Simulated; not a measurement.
The numbers below are computed, except where a source is named.
Species: Rf I. Configuration: [Rn] 5f14 6d2 7s2.

Level of theory: Dirac Kohn-Sham, PBE, spin-unpolarised, spherical densities, finite nucleus; open shells fill j = l - 1/2 first; Fermi nuclear charge, rms radius 5.95 fm (estimated from 0.836 A^(1/3) + 0.57 fm) (a radial shooting solver on a logarithmic mesh with Libxc functionals).

Energy parts (hartree):
| part | energy |
|---|---|
| total | -38713.0196 |
| kinetic | 51354.8647 |
| electron-nucleus | -103616.1705 |
| Hartree | 14154.0175 |
| exchange-correlation | -605.7313 |

Orbitals (lengths in bohr, moments of r in powers of bohr):
orbital  occ.  eigenvalue (hartree)      <r>  small-component weight
1s1/2       2             -5774.066  0.01125                1.71e-01
2s1/2       2             -1132.767  0.04625                4.13e-02
2p1/2       2             -1099.349  0.03662                4.17e-02
2p3/2       4             -835.0631  0.04863                3.32e-02
3s1/2       2             -296.6884   0.1214                1.44e-02
3p1/2       2             -280.8291   0.1130                1.44e-02
3p3/2       4             -218.0233   0.1344                1.19e-02
3d3/2       4             -193.1442   0.1151                1.18e-02
3d5/2       6             -181.4773   0.1211                1.12e-02
4s1/2       2             -80.80430   0.2612                5.48e-03
4p1/2       2             -73.27663   0.2575                5.40e-03
4p3/2       4             -55.93028   0.2977                4.42e-03
4d3/2       4             -44.11287   0.2903                4.20e-03
4d5/2       6             -41.11133   0.3016                3.98e-03
4f5/2       6             -25.54431   0.2826                3.63e-03
4f7/2       8             -24.69148   0.2879                3.54e-03
5s1/2       2             -19.09750   0.5260                1.96e-03
5p1/2       2             -15.89707   0.5391                1.86e-03
5p3/2       4             -11.25058   0.6223                1.47e-03
5d3/2       4              -6.57703   0.6731                1.24e-03
5d5/2       6              -5.89832   0.7007                1.16e-03
6s1/2       2              -2.79126    1.145                4.91e-04
6p1/2       2              -1.79565    1.262                4.01e-04
6p3/2       4              -1.04845    1.544                2.65e-04
5f5/2       6              -0.66983   0.9303                6.91e-04
5f7/2       8              -0.56033   0.9612                6.55e-04
7s1/2       2              -0.20675    3.317                5.20e-05
6d3/2       2              -0.08848    2.717                8.65e-05
6d5/2       0              -0.05782    3.085                6.75e-05

The highest occupied level is 6d3/2 at -2.408 eV. Summed over all electrons, <r^2> = 87.66 bohr^2, which gives a Langevin (diamagnetic) susceptibility term of -69.4 x 10^-6 cm^3/mol. The density falls to 0.001 e/bohr^3 at r = 4.96 bohr.

Time and hardware: the run behind this took 0.3 s on one thread (processor not recorded).
